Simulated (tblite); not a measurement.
Compound: C₇H₁₃NO₂.
Geometry (GFN2-xTB, Å), atoms numbered from 1 in this order:
```xyz
23
C7H13NO2 angstrom
C      2.4014    2.2084   -1.0022
N      1.8141    1.1119   -0.2781
C      2.4501    0.4974    0.7469
O      3.5595    0.8306    1.1287
C      1.7151   -0.6128    1.3903
C      0.4922   -1.0753    1.1238
O     -0.3169   -0.6108    0.1467
C     -1.6556   -1.1010    0.1233
C     -2.1907   -0.8623   -1.2832
C     -2.5000   -0.3886    1.1779
H      2.5303    1.9542   -2.0570
H      3.3758    2.4072   -0.5577
H      1.7797    3.1038   -0.9257
H      0.9026    0.7836   -0.5528
H      2.2693   -1.0892    2.1839
H      0.0905   -1.9036    1.7028
H     -1.6411   -2.1813    0.3352
H     -3.1911   -1.2748   -1.3739
H     -1.5431   -1.3383   -2.0151
H     -2.2268    0.2042   -1.4909
H     -3.5111   -0.7855    1.1753
H     -2.0710   -0.5276    2.1682
H     -2.5380    0.6770    0.9649
```

Level: GFN2-xTB in tblite, geometry and Hessian alike; calculated harmonic values, unscaled, isolated species. Errors from tens to a few hundred cm⁻¹ against measured bands are possible. One conformer, not necessarily the lowest.

Harmonic wavenumbers (cm⁻¹): 36.1, 38.8, 89.0, 97.3, 127.0, 147.1, 176.1, 198.8, 227.1, 279.3, 319.1, 347.3, 382.6, 428.3, 479.9, 511.5, 597.5, 663.1, 714.0, 812.2, 875.7, 896.2, 906.9, 940.9, 951.0, 971.5, 1062.9, 1109.2, 1118.6, 1139.1, 1140.7, 1156.9, 1179.5, 1225.8, 1267.2, 1310.1, 1316.1, 1361.7, 1391.9, 1397.6, 1410.2, 1430.8, 1466.2, 1474.7, 1484.3, 1484.9, 1487.4, 1496.5, 1669.2, 1706.2, 2863.1, 2952.7, 2972.4, 2988.1, 3028.1, 3034.0, 3042.9, 3046.9, 3047.7, 3051.5, 3057.2, 3109.8, 3470.2.

A = 2373, B = 669.5, C = 571.0 MHz; mass 143.095 u (most abundant isotopes); point group C1, symmetry number 1.

Q: What is the zero-point energy?

A: Half the sum of the wavenumbers: 42083 cm⁻¹ = 120.32 kcal/mol.

Q: Entropy at 273.15 K, 1 bar (ideal gas, RRHO, classical rotation)?

A: Translation 40.38, rotation 29.99, vibration 36.96: S = 107.3 cal/(mol K).

Q: And Cp and H(273.15 K) − H(0)?

A: Cp = 42.42 cal/(mol K), of which vibrations give 34.47 (their classical limit is 63 R = 125.2); H(273.15 K) − H(0) = 7.27 kcal/mol without the zero-point energy, 5.10 from vibrations.

Q: Blend soft modes into free rotors: weight 1/[1 + (100 cm⁻¹/ν̃)⁴] for the oscillator and the rest for a rotor with moment μB/(μ + B), μ = h/(8π²ν), B = 10⁻⁴⁴ kg m². What vibrational entropy results?

A: 33.33 cal/(mol K) in place of 36.96, which changes −T·S at 273.15 K by +0.99 kcal/mol.

Q: What must be added to the electronic energy to get the Gibbs energy at 273.15 K and 1 bar?

A: ZPE + [H(273.15 K) − H(0)] − T·S = 120.32 + 7.27 − 29.32 = 98.27 kcal/mol.

Q: Which modes carry the vibrational entropy at 273.15 K?

A: 36.1 cm⁻¹: 5.29; 38.8 cm⁻¹: 5.15; 89.0 cm⁻¹: 3.51; 97.3 cm⁻¹: 3.34; 127.0 cm⁻¹: 2.82; 147.1 cm⁻¹: 2.54 cal/(mol K); the other 57 give 14.31 together.

Q: How do the functions run with temperature in this model?

A: 
| T (K) | S (cal/(mol K)) | Cp (cal/(mol K)) | H − H(0) (kcal/mol) | G − H(0) (kcal/mol) | ln q(vib) |
| --- | --- | --- | --- | --- | --- |
| 150 | 86.3 | 29.2 | 2.87 | -10.08 | 4.79 |
| 250 | 103.7 | 39.8 | 6.32 | -19.60 | 8.41 |
| 298.15 | 111.2 | 45.2 | 8.37 | -24.78 | 10.06 |
| 400 | 126.1 | 56.7 | 13.56 | -36.87 | 13.45 |
| 600 | 152.8 | 75.4 | 26.88 | -64.81 | 19.80 |
| 900 | 187.2 | 94.0 | 52.52 | -115.98 | 28.67 |

q(vib) and H(0) count from the zero-point level.

Hindered rotation and anharmonicity are outside this model. Other conformers, if any are populated, would add a mixing term that is left out. The structure is chiral; the term R ln 2 for an equal mix with its mirror image is left out.

Timing: the GFN2-xTB harmonic vibrations run behind this (23 atoms in its input) took 1.7 s of wall time on one thread of Arm Neoverse N1. The host was shared with other jobs.
